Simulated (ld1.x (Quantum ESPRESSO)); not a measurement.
Building the TM potential for Pu (Z = 94) (PBE, fully relativistic).

ld1.x (Quantum ESPRESSO) 7.5 was run on this input:

```
&input
   title='Pu', zed=94., rel=2, dft='PBE', iswitch=3,
   config='[Rn] 5f6 6d0 7s2 7p0', rel_dist='average',
   nld=7, rlderiv=4.10, eminld=-6.0, emaxld=5.0, deld=0.02
 /
 &inputp
   pseudotype=2, tm=.true., lloc=-1, rcloc=1.30,
   nlcc=.true., new_core_ps=.true.,
   file_pseudopw='Pu.UPF', file_wfcaegen='ae.wfc', file_wfcncgen='nc.wfc', file_beta='beta', file_chi='chi'
 /
4
6S  1  0   2.00   0.00  2.00  2.00  0.0
6P  2  1   6.00   0.00  2.85  2.85  0.0
6D  3  2   0.00   0.00  3.80  3.80  0.0
5F  4  3   6.00   0.00  1.30  1.30  0.0
 &test
   configts(1)='5f6 6s2 6p6 6d0 7s2 7p0'
 /
```

Command:

```bash
ld1.x < Pu.in > Pu.out
```

The program printed (shortened: banner, matrices, multipoles, cross overlaps and the repeated all-electron block are left out):

```
[... start of the log left out ...]
 classical turning point too close to mesh           6           2          -3
 classical turning point too close to mesh           7           1          -2
 state nlj           5           3   2.5000000000000000       not converged
 state nlj           5           3   3.5000000000000000       not converged
 state nlj           6           2   1.5000000000000000       not converged
 state nlj           6           2   2.5000000000000000       not converged
 state nlj           7           1  0.50000000000000000       not converged
 state nlj           7           1   1.5000000000000000       not converged
 state nlj           5           3   2.5000000000000000       not converged
 state nlj           5           3   3.5000000000000000       not converged
 state nlj           6           2   1.5000000000000000       not converged
 state nlj           6           2   2.5000000000000000       not converged
 state nlj           7           1  0.50000000000000000       not converged
 state nlj           7           1   1.5000000000000000       not converged
 classical turning point too close to mesh           5           3          -4
 classical turning point too close to mesh           5           3          -4
     Computing logarithmic derivative in   4.10816

       Warning: n=2, l=1 expected 0 nodes, found 1
       Setting wfc to zero for this iteration
       (This warning will only be printed once per wavefunction)

       Warning: n=1, l=0 expected 0 nodes, found 1
       Setting wfc to zero for this iteration
       (This warning will only be printed once per wavefunction)

       Warning: n=4, l=3 expected 0 nodes, found 1
       Setting wfc to zero for this iteration
       (This warning will only be printed once per wavefunction)

 %%%%%%%%%%%%%%%%%%%%%%%%%%%%%%%%%%%%%%%%%%%%%%%%%%%%%%%%%%%%%%%%%%%%%%%%%%%%%%
     Error in routine run_pseudo (1):
     Errors in PS-KS equation
 %%%%%%%%%%%%%%%%%%%%%%%%%%%%%%%%%%%%%%%%%%%%%%%%%%%%%%%%%%%%%%%%%%%%%%%%%%%%%%

     stopping ...
```

The run stopped because the pseudo-atom solver did not find the valence states with the expected number of nodes, which is the usual sign of a ghost state.

The run took about 2.1 s on one core of a shared server CPU.
